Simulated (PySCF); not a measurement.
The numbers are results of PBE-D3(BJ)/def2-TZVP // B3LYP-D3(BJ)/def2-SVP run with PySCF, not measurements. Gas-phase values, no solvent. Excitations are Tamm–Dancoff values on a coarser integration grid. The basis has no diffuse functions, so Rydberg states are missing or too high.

Reference species: [Al(F)3(NH3)] (neutral, multiplicity 1).

| Quantity | Value |
|---|---|
| LUMO | -1.36 eV |
| HOMO–LUMO gap | 6.90 eV |
| HOMO | -8.26 eV |
| T1 excitation (TDA) | 6.87 eV |

Changed species: [Al(F)3(N(CH3)3)] (adduct with N(CH3)3; the reference has adduct with NH3).

Give the shifts of the LUMO, HOMO–LUMO gap, HOMO and T1 excitation (TDA).

the LUMO goes up by 0.87 eV, to -0.49 eV; the HOMO–LUMO gap goes up by 0.48 eV, to 7.38 eV; the HOMO increases by 0.39 eV, to -7.87 eV; the T1 excitation (TDA) increases by 0.40 eV, to 7.27 eV.
